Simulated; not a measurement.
Sb(Cl)2(Me) (CH3Cl2Sb), SMILES [CH3][Sb]([Cl])[Cl]. Atoms are numbered in the order given.

```xyz
7

Sb    -0.4512     0.3366     0.0000
Cl     0.3266    -1.0070     1.8322
Cl     0.3266    -1.0070    -1.8322
C      1.2926     1.6529     0.0000
H      1.8820     1.4366    -0.9012
H      1.8820     1.4366     0.9012
H      0.9635     2.7028     0.0000
```

Geometry: B3LYP-D3(BJ)/def2-SVP. The structure was generated by enumeration; whether it is a known compound was not checked. The def2 effective core potentials stand for the cores of Sb; spin–orbit coupling is left out.

Two levels are set side by side: PBE-D3(BJ)/def2-SVP and B3LYP-D3(BJ)/def2-SVP. Each level has its own optimised geometry; the coordinates shown are those of the second. Differences are taken from unrounded values.

```json
[
 {"quantity": "mean bond length (Å)", "B3LYP-D3(BJ)": "1.714"},
 {"quantity": "bond Sb1–Cl2 (Å)", "B3LYP-D3(BJ)": "2.402"},
 {"quantity": "bond Sb1–Cl3 (Å)", "B3LYP-D3(BJ)": "2.402"},
 {"quantity": "bond Sb1–C4 (Å)", "B3LYP-D3(BJ)": "2.185"},
 {"quantity": "bond C4–H5 (Å)", "B3LYP-D3(BJ)": "1.098"},
 {"quantity": "bond C4–H6 (Å)", "B3LYP-D3(BJ)": "1.098"},
 {"quantity": "bond C4–H7 (Å)", "B3LYP-D3(BJ)": "1.100"}
]
```

### Question
What does PBE-D3(BJ) give, and how far is it from B3LYP-D3(BJ)? (An estimate is asked for; the answer gives what the named calculation found.)

### Answer

```csv
quantity,PBE-D3(BJ),PBE-D3(BJ) minus B3LYP-D3(BJ)
mean bond length (Å),1.720,0.006
bond Sb1–Cl2 (Å),2.405,0.003
bond Sb1–Cl3 (Å),2.405,0.003
bond Sb1–C4 (Å),2.189,0.004
bond C4–H5 (Å),1.106,0.008
bond C4–H6 (Å),1.106,0.008
bond C4–H7 (Å),1.108,0.008
```

Exact exchange shortens and stiffens bonds; PBE has none. Differences between two approximate levels are no errors against the true value.
